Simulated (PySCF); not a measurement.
Isomers of C4H9FGe side by side.

PySCF, B3LYP/def2-SVPD, density fitting, gas phase; each molecule at its own PBE0-D3(BJ)/def2-SVP geometry, one conformer. Singlet excitations by full TDDFT with frozen cores, triplets by Tamm–Dancoff TDDFT and ionisation energies by ΔSCF, from the lowest of the holes tried. 

Reference: `F[C@H]1C[CH2][GeH2][CH2]1`, with HOMO energy -7.86 eV, LUMO energy 0.13 eV, lowest singlet excitation 7.09 eV, lowest triplet excitation 6.85 eV, mean polarisability 77.7 au and vertical ionisation energy 10.00 eV.

Changes against it:

```
                       molecule  Δ electronic energy (kcal/mol)  Δ HOMO energy (eV)  Δ LUMO energy (eV)  Δ lowest singlet excitation (eV)  Δ lowest triplet excitation (eV)  Δ mean polarisability (au)  Δ vertical ionisation energy (eV)
[CH3][Ge@H]1[CH2][C@H](F)[CH2]1                           +12.6               +0.24               +0.15                             -0.15                             -0.40                        +1.4                              -0.31
     C[C@@H]1[GeH2][CH2][C@H]1F                           +19.4               +0.35               -0.23                             -0.55                             -0.98                        +1.7                              -0.34
```

Rows whose labels were lost:

```
row  Δ electronic energy (kcal/mol)  Δ HOMO energy (eV)  Δ LUMO energy (eV)  Δ lowest singlet excitation (eV)  Δ lowest triplet excitation (eV)  Δ mean polarisability (au)  Δ vertical ionisation energy (eV)
  P                            +6.3               +0.32               +0.03                             -0.27                             -0.37                        +0.5                              -0.30
  Q                           +12.3               +0.25               +0.17                             -0.22                             -0.46                        +1.2                              -0.31
```

Problem. Which row belongs to which of `[CH3][Ge@H]1[CH2][C@@H](F)[CH2]1` and `F[C@@H]1CC[CH2][GeH2]1`?

Solution. P = `F[C@@H]1CC[CH2][GeH2]1` and Q = `[CH3][Ge@H]1[CH2][C@@H](F)[CH2]1`. P and Q are told apart most clearly by the electronic energy (+6.3 against +12.3 kcal/mol); Q comes close to the labelled row of `[CH3][Ge@H]1[CH2][C@H](F)[CH2]1` in every column.

Time and hardware: 5 timed runs behind this (TDDFT B3LYP/def2-SVPD; inputs of 15 atoms) took 2.6 to 6.6 min of wall time each (median 3.4 min), on one thread of various Arm Neoverse processors. The hosts were shared, so the times are rough.
